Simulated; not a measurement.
C₄H₁₄Al₂O₂, singlet, at a GFN2-xTB geometry (such geometries of metal compounds can be far from the true shape). Base run: PBE/STO-3G run with an electronic-structure code.

Input for the program:
Input:
```yaml
crystal:
  periodic: [false, false, false]
  atoms:
    - {symbol: Al, position_ang: [1.39945989, 0.03024722, -0.00093552]}
    - {symbol: Al, position_ang: [-1.39945989, -0.03024722, 0.00093552]}
    - {symbol: O, position_ang: [-0.02594587, 1.20046310, 0.00049791]}
    - {symbol: H, position_ang: [-0.04655351, 2.15390639, -0.00009484]}
    - {symbol: C, position_ang: [2.32675737, 0.04789795, 1.76131640]}
    - {symbol: H, position_ang: [2.99709786, -0.81021845, 1.85383065]}
    - {symbol: H, position_ang: [1.68453308, 0.03902273, 2.64616284]}
    - {symbol: H, position_ang: [2.96914623, 0.92740210, 1.85077888]}
    - {symbol: C, position_ang: [2.32429823, 0.05262761, -1.76442556]}
    - {symbol: H, position_ang: [3.00396762, -0.79830224, -1.85477182]}
    - {symbol: H, position_ang: [2.95681205, 0.93890324, -1.85781076]}
    - {symbol: H, position_ang: [1.68110833, 0.03372054, -2.64841273]}
    - {symbol: O, position_ang: [0.02594587, -1.20046310, -0.00049791]}
    - {symbol: H, position_ang: [0.04655351, -2.15390639, 0.00009484]}
    - {symbol: C, position_ang: [-2.32429823, -0.05262761, 1.76442556]}
    - {symbol: H, position_ang: [-2.95681205, -0.93890324, 1.85781076]}
    - {symbol: H, position_ang: [-3.00396762, 0.79830224, 1.85477182]}
    - {symbol: H, position_ang: [-1.68110833, -0.03372054, 2.64841273]}
    - {symbol: C, position_ang: [-2.32675737, -0.04789795, -1.76131640]}
    - {symbol: H, position_ang: [-2.96914623, -0.92740210, -1.85077888]}
    - {symbol: H, position_ang: [-1.68453308, -0.03902273, -2.64616284]}
    - {symbol: H, position_ang: [-2.99709786, 0.81021845, -1.85383065]}
basis:
  gaussian:
    orbitals: STO-3G
hamiltonian:
  xc: pbe
```

Each row names what was changed in the base input (with any setting that the change needs).

```tsv
change	ΔE vs base (eV)	<S^2>
base	0.00	0.000
reference = unrestricted	0.00	0.000
charge = 1; multiplicity = 2	5.47	0.751
charge = -1; multiplicity = 2; reference = restricted open-shell	8.20	0.750
charge = 0; multiplicity = 5	17.36	6.002
charge = -1; multiplicity = 2	8.20	0.751
charge = 1; multiplicity = 2; reference = restricted open-shell	5.48	0.750
charge = 1; multiplicity = 4; reference = restricted open-shell	14.03	3.750
charge = 0; multiplicity = 3	7.81	2.002
charge = 2; multiplicity = 1	16.85	0.000
charge = 0; multiplicity = 3; reference = restricted open-shell	7.82	2.000
charge = 1; multiplicity = 4	14.01	3.754
```

All states are at the same geometry, so the differences are vertical. Another spin state of an ion may lie lower. Anions depend strongly on diffuse functions, and one that lies above the neutral species isn't bound at this level. A row whose <S^2> is well above S(S+1) is a mixture of spin states.
